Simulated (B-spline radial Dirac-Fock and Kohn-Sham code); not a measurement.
## Magnetic form factor of the 6d shell of Cm

System: neutral curium in the configuration [Rn] 5f9 6d1 (not the ground configuration).

Method: configuration-average Dirac-Fock orbitals. Computed with a B-spline atomic structure program. ⟨j_K⟩ is the integral of the 6d radial density with the spherical Bessel function j_K(4πsr), s = sin θ/λ.

| s (Å⁻¹) | ⟨j0⟩ | ⟨j2⟩ | ⟨j4⟩ |
| --- | --- | --- | --- |
| 0 | 1.0000 | 0.0000 | 0.0000 |
| 0.05 | 0.3128 | 0.1979 | 0.0467 |
| 0.1 | 0.0325 | 0.1161 | 0.0950 |
| 0.15 | 0.0033 | 0.0491 | 0.0622 |
| 0.2 | -0.0033 | 0.0248 | 0.0369 |
| 0.25 | -0.0042 | 0.0132 | 0.0235 |
| 0.3 | -0.0029 | 0.0067 | 0.0159 |
| 0.35 | -0.0012 | 0.0028 | 0.0109 |
| 0.4 | 0.0002 | 0.0007 | 0.0074 |
| 0.45 | 0.0011 | -0.0003 | 0.0048 |
| 0.5 | 0.0016 | -0.0006 | 0.0030 |
| 0.6 | 0.0015 | -0.0003 | 0.0008 |
| 0.7 | 0.0009 | 0.0003 | 0.0000 |
| 0.8 | 0.0003 | 0.0007 | -0.0002 |
| 0.9 | -0.0001 | 0.0008 | 0.0000 |
| 1 | -0.0002 | 0.0007 | 0.0002 |
| 1.1 | -0.0002 | 0.0005 | 0.0004 |
| 1.2 | -0.0001 | 0.0003 | 0.0005 |
| 1.4 | 0.0002 | 0.0000 | 0.0004 |
| 1.6 | 0.0002 | -0.0001 | 0.0003 |

Radial moments of the shell: ⟨r²⟩ = 70.16, ⟨r⁴⟩ = 9589, ⟨r⁶⟩ = 2.072e+06 in powers of bohr.
